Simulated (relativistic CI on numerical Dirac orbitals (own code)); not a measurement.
Energy levels of Cf II

Method of calculation: Dirac-Coulomb-Breit CI, orbitals from a KLI potential per configuration, model QED, valence Slater integrals scaled by 0.85, P86 correlation estimate, and configurations built on the next ion tied to the tabulated ionisation energy (semi-empirical) (own radial code, finite nucleus).

Configurations in the expansion (outside the closed core [Rn]): 5f10 7s, 5f10 6d, 5f9 7s 6d, 5f10 7p, 5f10 7d, 5f10 8s, 5f9 7s2, 5f11, 5f9 7s 7p, 5f10 9s, 5f9 8s2. Levels of other configurations are missing.

```
No.  Configuration  Term     J  E (eV)   %  Landé g           jj configuration (%)
  1        5f10 7s    6I  17/2  0.0000  78    1.266                5f7/2^4 7s (78)
  2        5f10 7s    4I  15/2  0.2060  58    1.173                5f7/2^4 7s (79)
  3       5f9 7s2‡   6H°  15/2  0.8581  68    1.284                   5f7/2^3 (61)
  4     5f9 7s 6d‡   8H°  17/2  1.0633  58    1.358          5f7/2^3 7s 6d3/2 (35)
  5     5f9 7s 6d‡   8H°  15/2  1.1300  39    1.349          5f7/2^3 7s 6d3/2 (50)
  6        5f10 7s    6I  15/2  1.1513  70    1.215        5f5/2^5 5f7/2^5 7s (86)
  7        5f10 7s    6I  13/2  1.2480  52    1.123        5f5/2^5 5f7/2^5 7s (82)
  8        5f10 7s    4G  11/2  1.3092  39    1.281                5f7/2^4 7s (83)
  9     5f9 7s 6d‡   8H°  13/2  1.3689  22    1.340          5f7/2^3 7s 6d3/2 (52)
 10     5f9 7s 6d‡   8I°  19/2  1.4199  66    1.328          5f7/2^3 7s 6d5/2 (37)
 11        5f10 7s    2G   9/2  1.4335  26    1.105                5f7/2^4 7s (83)
 12        5f10 7s    4I  13/2  1.5584  41    1.171                5f7/2^4 7s (40)
 13        5f10 7s    6I  11/2  1.6003  37    1.057                5f7/2^4 7s (39)
 14        5f10 7s    4P   5/2  1.6154  26    1.466                5f7/2^4 7s (90)
 15     5f9 7s 6d‡   8F°  13/2  1.6590  39    1.379          5f7/2^3 7s 6d3/2 (44)
 16     5f9 7s 6d‡   6H°  15/2  1.6751  26    1.286          5f7/2^3 7s 6d3/2 (44)
 17        5f10 7s    2D   3/2  1.6959  28    1.110                5f7/2^4 7s (93)
 18       5f9 7s2‡   6F°  11/2  1.7332  26    1.307                   5f7/2^3 (34)
 19       5f9 7s2‡   4F°   9/2  1.7709  39    1.294                   5f7/2^3 (69)
 20     5f9 7s 6d‡   6I°  17/2  1.7814  28    1.274          5f7/2^3 7s 6d5/2 (27)
 21     5f9 7s 6d‡   8H°  11/2  1.8135  16    1.288  5f5/2^5 5f7/2^4 7s 6d3/2 (24)
 22       5f9 7s2‡   6H°  13/2  1.8368  77    1.262           5f5/2^5 5f7/2^4 (68)
 23     5f9 7s 6d‡   8K°  21/2  1.9083  71    1.300          5f7/2^3 7s 6d5/2 (60)
 24        5f10 7s    6F   9/2  2.0438  40    1.226                5f7/2^4 7s (47)
 25     5f9 7s 6d‡   8H°   9/2  2.0480  20    1.407          5f7/2^3 7s 6d3/2 (48)
 26     5f9 7s 6d‡   8F°  11/2  2.0504  19    1.385          5f7/2^3 7s 6d3/2 (39)
 27        5f10 7s    6I   7/2  2.0759  41    0.681                5f7/2^4 7s (37)
 28     5f9 7s 6d‡   6K°  19/2  2.0884  39    1.241          5f7/2^3 7s 6d5/2 (36)
 29     5f9 7s 6d‡   8H°  13/2  2.1424  26    1.284  5f5/2^5 5f7/2^4 7s 6d3/2 (38)
 30     5f9 7s 6d‡   6P°   7/2  2.1425  17    1.505          5f7/2^3 7s 6d3/2 (61)
 31        5f10 7s    4I  11/2  2.1489  31    1.138        5f5/2^5 5f7/2^5 7s (71)
 32     5f9 7s 6d‡   8G°  15/2  2.1533  24    1.299          5f7/2^3 7s 6d5/2 (30)
 33        5f10 7s    4F   9/2  2.1616  35    1.136        5f5/2^5 5f7/2^5 7s (51)
 34        5f10 7s    4K  17/2  2.2005  42    1.150        5f5/2^5 5f7/2^5 7s (66)
 35        5f10 7s    4F   7/2  2.2380  38    1.197                5f7/2^4 7s (46)
 36     5f9 7s 6d‡   4K°  17/2  2.2481  32    1.164          5f7/2^3 7s 6d3/2 (50)
 37     5f9 7s 6d‡   8I°  13/2  2.2536  24    1.249          5f7/2^3 7s 6d3/2 (33)
 38        5f10 7s    4I   9/2  2.2548  40    0.948        5f5/2^5 5f7/2^5 7s (55)
 39     5f9 7s 6d‡   6H°  11/2  2.2672  16    1.247          5f7/2^3 7s 6d3/2 (21)
 40     5f9 7s 6d‡   8I°  15/2  2.2696  37    1.292  5f5/2^5 5f7/2^4 7s 6d3/2 (44)
 41     5f9 7s 6d‡   8P°   9/2  2.2812  31    1.488  5f5/2^5 5f7/2^4 7s 6d3/2 (43)
 42        5f10 7s    2L  15/2  2.2973  24    1.043        5f5/2^5 5f7/2^5 7s (70)
 43       5f9 7s2‡   6H°  11/2  2.3020  28    1.298           5f5/2^5 5f7/2^4 (38)
 44        5f10 7s    6G  13/2  2.3214  53    1.307        5f5/2^5 5f7/2^5 7s (41)
 45     5f9 7s 6d‡   8H°   7/2  2.3372  24    1.305          5f7/2^3 7s 6d3/2 (34)
```

Energies count from the lowest computed level; ° marks odd parity. Filled j subshells are mostly left out of the jj labels. ‡ marks configurations that were not tied to measured data.

The mean weight of the leading LS term, summed over parents, in these 45 levels is 38 %, and that of the leading jj configuration (from the same eigenvectors) 52 %, so jj coupling describes them better and the LS labels are nominal.

Configurations that consist of the next ion and one excited electron were tied to the tabulated ionisation energy; Rydberg ones are usually within 1,000 to 3,000 cm⁻¹ and the lowest ones within about 6,000 (9,000 in d shells), while levels on excited terms of the next ion carry the error of that term, and the other configurations can be misplaced by 10,000 cm⁻¹ or more. Rates follow the energies as ν³ (E1, M1) or ν⁵ (E2), so rates, branching and lifetimes can be off by large factors. The fine structure of a lone outer electron comes out too small, for d and f at times inverted, and misplaced configurations move strength between like terms. 2 of the 13 excited levels that our extract of the measured tables holds in this range could be paired (the sources list more); they are missed by 1568 cm⁻¹ on average and 2941 at most, and levels without a partner can miss by more. Some levels of the ground configuration have no partner and can miss by 10 % or more.

LS names give the leading component of a level, which can be under half, so a name can repeat, a term be missing and a line seem to break the LS rules.

Cost: the calculation behind this took 28 s (wall time) on one thread (processor not recorded).
